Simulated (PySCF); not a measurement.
Ga(Me)(Cl) (CH3ClGa), SMILES [CH3][Ga+][Cl], charge +1. Heavy atoms are numbered as in [Ga+:1]([CH3:2])[Cl:6]. Hydrogens are named by the atom that carries them.

The structure is a stationary point at ωB97X-D3(BJ)/def2-TZVP. The multiplicity is an assumed one; other spin states were not compared. The isomer is the one that the SMILES or the coordinates give; other isomers of the formula were not compared.

The numbers are results of PBE/def2-TZVPD run with PySCF, not measurements.

Mulliken values depend strongly on the basis, most of all with diffuse functions as here. ESP charges are fitted to the potential on shells at 1.4 to 2.0 van der Waals radii. Atomic charges (e), one atom of each kind:

| atom | Mulliken | meta-Löwdin | IAO | ESP fit |
|---|---|---|---|---|
| Ga1 | 0.97 | 0.90 | 1.05 | [?] |
| C2 (CH3) | -0.78 | -0.50 | -0.70 | [?] |
| H on C2 | 0.27 | 0.20 | 0.23 | [?] |
| Cl6 | 0.00 | 0.00 | -0.05 | [?] |

Question: Complete the blanks. (Estimate from the structure and the level; the computed values follow.)

Answer: 
- Ga1, ESP fit: 0.75
- C2 (CH3), ESP fit: -0.37
- H on C2, ESP fit: 0.19
- Cl6, ESP fit: 0.06
